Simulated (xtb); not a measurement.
xtb input (GFN2-xTB):

```bash
xtb mol.xyz --gfn 2 --sp --chrg 0 --uhf 0
```
mol.xyz:
```
2

In    -0.00000000    -0.00000000    -0.31203525
F      0.00000000     0.00000000     1.69885860
```

Output:

```
-----------------------------------------------------------
     |                   =====================                   |
     |                           x T B                           |
     |                   =====================                   |
     |                         S. Grimme                         |
     |          Mulliken Center for Theoretical Chemistry        |
     |                    University of Bonn                     |
      -----------------------------------------------------------

   xtb is free software: you can redistribute it and/or modify it under
   the terms of the GNU Lesser General Public License as published by
   the Free Software Foundation, either version 3 of the License, or
   (at your option) any later version.

   xtb is distributed in the hope that it will be useful,
   but WITHOUT ANY WARRANTY; without even the implied warranty of
   MERCHANTABILITY or FITNESS FOR A PARTICULAR PURPOSE.  See the
   GNU Lesser General Public License for more details.

   Cite this work as:
   * C. Bannwarth, E. Caldeweyher, S. Ehlert, A. Hansen, P. Pracht,
     J. Seibert, S. Spicher, S. Grimme, WIREs Comput. Mol. Sci., 2020, 11,
     e01493. DOI: 10.1002/wcms.1493

   for GFN2-xTB:
   * C. Bannwarth, S. Ehlert and S. Grimme., J. Chem. Theory Comput., 2019,
     15, 1652-1671. DOI: 10.1021/acs.jctc.8b01176
   for GFN1-xTB:
   * S. Grimme, C. Bannwarth, P. Shushkov, J. Chem. Theory Comput., 2017,
     13, 1989-2009. DOI: 10.1021/acs.jctc.7b00118
   for GFN0-xTB:
   * P. Pracht, E. Caldeweyher, S. Ehlert, S. Grimme, ChemRxiv, 2019, preprint.
     DOI: 10.26434/chemrxiv.8326202.v1
   for GFN-FF:
   * S. Spicher and S. Grimme, Angew. Chem. Int. Ed., 2020, 59, 15665-15673.
     DOI: 10.1002/anie.202004239

   for ALPB and GBSA implicit solvation:
   * S. Ehlert, M. Stahn, S. Spicher, S. Grimme, J. Chem. Theory Comput.,
     2021, 17, 4250-4261. DOI: 10.1021/acs.jctc.1c00471

   for ddCOSMO and CPCM-X implicit solvation:
   * M. Stahn, S. Ehlert, S. Grimme, J. Phys. Chem. A,
     2023, XX, XXXX-XXXX. DOI: 10.1021/acs.jpca.3c04382

   for DFT-D4:
   * E. Caldeweyher, C. Bannwarth and S. Grimme, J. Chem. Phys., 2017,
     147, 034112. DOI: 10.1063/1.4993215
   * E. Caldeweyher, S. Ehlert, A. Hansen, H. Neugebauer, S. Spicher,
     C. Bannwarth and S. Grimme, J. Chem. Phys., 2019, 150, 154122.
     DOI: 10.1063/1.5090222
   * E. Caldeweyher, J.-M. Mewes, S. Ehlert and S. Grimme, Phys. Chem. Chem. Phys.
     2020, 22, 8499-8512. DOI: 10.1039/D0CP00502A

   for sTDA-xTB:
   * S. Grimme and C. Bannwarth, J. Chem. Phys., 2016, 145, 054103.
     DOI: 10.1063/1.4959605

   in the mass-spec context:
   * V. Asgeirsson, C. Bauer and S. Grimme, Chem. Sci., 2017, 8, 4879.
     DOI: 10.1039/c7sc00601b
   * J. Koopman and S. Grimme, ACS Omega 2019, 4, 12, 15120-15133.
     DOI: 10.1021/acsomega.9b02011

   for metadynamics refer to:
   * S. Grimme, J. Chem. Theory Comput., 2019, 155, 2847-2862
     DOI: 10.1021/acs.jctc.9b00143

   for SPH calculations refer to:
   * S. Spicher and S. Grimme, J. Chem. Theory Comput., 2021, 17, 1701-1714
     DOI: 10.1021/acs.jctc.0c01306

   for ONIOM refer to:
   * C. Plett, A. Katbashev, S. Ehlert, S. Grimme, M. Bursch,
     Phys. Chem. Chem. Phys., 2023, 25, 17860-17868. DOI: 10.1039/D3CP02178E

   for DIPRO refer to:
   * J. Kohn, N. Gildemeister, S. Grimme, D. Fazzi, A. Hansen,
     J. Chem. Phys., 2023, just accepted.

   for PTB refer to:
   * S. Grimme, M. Mueller, A. Hansen, J. Chem. Phys., 2023, 158, 124111.
     DOI: 10.1063/5.0137838

   with help from (in alphabetical order)
   P. Atkinson, C. Bannwarth, F. Bohle, G. Brandenburg, E. Caldeweyher
   M. Checinski, S. Dohm, S. Ehlert, S. Ehrlich, I. Gerasimov, C. Hölzer
   A. Katbashev, J. Kohn, J. Koopman, C. Lavigne, S. Lehtola, F. März, M. Müller,
   F. Musil, H. Neugebauer, J. Pisarek, C. Plett, P. Pracht, F. Pultar,
   J. Seibert, P. Shushkov, S. Spicher, M. Stahn, M. Steiner, T. Strunk,
   J. Stückrath, T. Rose, and J. Unsleber

   ID    Z sym.   atoms
    1   49 In     1
    2    9 F      2

           -------------------------------------------------
          |                Calculation Setup                |
           -------------------------------------------------

           -------------------------------------------------
          |                 G F N 2 - x T B                 |
           -------------------------------------------------

        Reference                      10.1021/acs.jctc.8b01176
      * Hamiltonian:
        H0-scaling (s, p, d)           1.850000    2.230000    2.230000
        zeta-weighting                 0.500000
      * Dispersion:
        s8                             2.700000
        a1                             0.520000
        a2                             5.000000
        s9                             5.000000
      * Repulsion:
        kExp                           1.500000    1.000000
        rExp                           1.000000
      * Coulomb:
        alpha                          2.000000
        third order                    shell-resolved
        anisotropic                    true
        a3                             3.000000
        a5                             4.000000
        cn-shift                       1.200000
        cn-exp                         4.000000
        max-rad                        5.000000

          ...................................................
          :                      SETUP                      :
          :.................................................:
          :  # basis functions                  14          :
          :  # atomic orbitals                  13          :
          :  # shells                            5          :
          :  # electrons                        10          :
          :  max. iterations                   250          :
          :  Hamiltonian                  GFN2-xTB          :
          :  restarted?                      false          :
          :  GBSA solvation                  false          :
          :  PC potential                    false          :
          :  electronic temp.          300.0000000     K    :
          :  accuracy                    1.0000000          :
          :  -> integral cutoff          0.2500000E+02      :
          :  -> integral neglect         0.1000000E-07      :
          :  -> SCF convergence          0.1000000E-05 Eh   :
          :  -> wf. convergence          0.1000000E-03 e    :
          :  Broyden damping             0.4000000          :
          :  net charge                          0          :
          :  unpaired electrons                  0          :
          ...................................................

 iter      E             dE          RMSdq      gap      omega  full diag
   1     -6.0573036 -0.605730E+01  0.270E+01    6.53       0.0  T
   2     -6.0580459 -0.742293E-03  0.174E+01    6.30       1.0  T
   3     -6.0583207 -0.274848E-03  0.104E+00    5.81       1.0  T
   4     -6.0584138 -0.931057E-04  0.130E+00    6.20       1.0  T
   5     -6.0584890 -0.752128E-04  0.217E-01    6.02       1.0  T
   6     -6.0584896 -0.507921E-06  0.266E-02    6.03       2.7  T
   7     -6.0584896 -0.396156E-07  0.217E-02    6.04       3.3  T
   8     -6.0584896 -0.190913E-07  0.246E-04    6.04     287.4  T
   9     -6.0584896 -0.696332E-11  0.169E-04    6.04     417.7  T

   *** convergence criteria satisfied after 9 iterations ***

         #    Occupation            Energy/Eh            Energy/eV
      -------------------------------------------------------------
         1        2.0000           -0.7047372             -19.1769
         2        2.0000           -0.5078775             -13.8200
         3        2.0000           -0.4120308             -11.2119
         4        2.0000           -0.4120308             -11.2119
         5        2.0000           -0.3998032             -10.8792 (HOMO)
         6                         -0.1778776              -4.8403 (LUMO)
         7                         -0.1778776              -4.8403
         8                         -0.0975608              -2.6548
         9                         -0.0474028              -1.2899
        10                         -0.0474028              -1.2899
       ...                                ...                  ...
        13                          0.3737981              10.1716
      -------------------------------------------------------------
                  HL-Gap            0.2219256 Eh            6.0389 eV
             Fermi-level           -0.2888404 Eh           -7.8597 eV

 SCC (total)                   0 d,  0 h,  0 min,  0.004 sec
 SCC setup                      ...        0 min,  0.000 sec (  4.132%)
 Dispersion                     ...        0 min,  0.000 sec (  1.149%)
 classical contributions        ...        0 min,  0.000 sec (  1.042%)
 integral evaluation            ...        0 min,  0.001 sec ( 12.903%)
 iterations                     ...        0 min,  0.002 sec ( 57.780%)
 molecular gradient             ...        0 min,  0.001 sec ( 13.944%)
 printout                       ...        0 min,  0.000 sec (  8.250%)

         :::::::::::::::::::::::::::::::::::::::::::::::::::::
         ::                     SUMMARY                     ::
         :::::::::::::::::::::::::::::::::::::::::::::::::::::
         :: total energy              -6.057475694629 Eh    ::
         :: gradient norm              0.002659866776 Eh/a0 ::
         :: HOMO-LUMO gap              6.038904043582 eV    ::
         ::.................................................::
         :: SCC energy                -6.058489610167 Eh    ::
         :: -> isotropic ES            0.039705434578 Eh    ::
         :: -> anisotropic ES          0.005115671761 Eh    ::
         :: -> anisotropic XC         -0.000444895292 Eh    ::
         :: -> dispersion             -0.000448318869 Eh    ::
         :: repulsion energy           0.001013915538 Eh    ::
         :: add. restraining           0.000000000000 Eh    ::
         :: total charge               0.000000000000 e     ::
         :::::::::::::::::::::::::::::::::::::::::::::::::::::

           -------------------------------------------------
          |                Property Printout                |
           -------------------------------------------------

    * Orbital Energies and Occupations

         #    Occupation            Energy/Eh            Energy/eV
      -------------------------------------------------------------
         1        2.0000           -0.7047372             -19.1769
         2        2.0000           -0.5078775             -13.8200
         3        2.0000           -0.4120308             -11.2119
         4        2.0000           -0.4120308             -11.2119
         5        2.0000           -0.3998032             -10.8792 (HOMO)
         6                         -0.1778776              -4.8403 (LUMO)
         7                         -0.1778776              -4.8403
         8                         -0.0975608              -2.6548
         9                         -0.0474028              -1.2899
        10                         -0.0474028              -1.2899
        11                          0.0001848               0.0050
        12                          0.0001848               0.0050
        13                          0.3737981              10.1716
      -------------------------------------------------------------
                  HL-Gap            0.2219256 Eh            6.0389 eV
             Fermi-level           -0.2888404 Eh           -7.8597 eV

     #   Z          covCN         q      C6AA      α(0)
     1  49 In       0.684     0.457   524.011    60.081
     2   9 F        0.684    -0.457    14.278     4.461

 Mol. C6AA /au·bohr⁶  :        676.503974
Note: The following floating-point exceptions are signalling: IEEE_DENORMAL
normal termination of xtb
 Mol. C8AA /au·bohr⁸  :      84685.359365
 Mol. α(0) /au        :         64.541575

Wiberg/Mayer (AO) data.
largest (>0.10) Wiberg bond orders for each atom

 ---------------------------------------------------------------------------
     #   Z sym  total        # sym  WBO       # sym  WBO       # sym  WBO
 ---------------------------------------------------------------------------
     1  49 In   0.989 --     2 F    0.989
     2   9 F    0.989 --     1 In   0.989
 ---------------------------------------------------------------------------

Topologies differ in total number of bonds
Writing topology from bond orders to xtbtopo.mol

molecular dipole:
                 x           y           z       tot (Debye)
 q only:        0.000       0.000      -1.736
   full:        0.000      -0.000      -1.904       4.840
molecular quadrupole (traceless):
                xx          xy          yy          xz          yz          zz
 q only:        2.275       0.000       2.275       0.000       0.000      -4.550
  q+dip:        2.375       0.000       2.375       0.000       0.000      -4.750
   full:        4.004       0.000       4.004       0.000      -0.000      -8.008

           -------------------------------------------------
          | TOTAL ENERGY               -6.057475694629 Eh   |
          | GRADIENT NORM               0.002659866776 Eh/α |
          | HOMO-LUMO GAP               6.038904043582 eV   |
           -------------------------------------------------

------------------------------------------------------------------------
------------------------------------------------------------------------
 total:
 SCF:
```
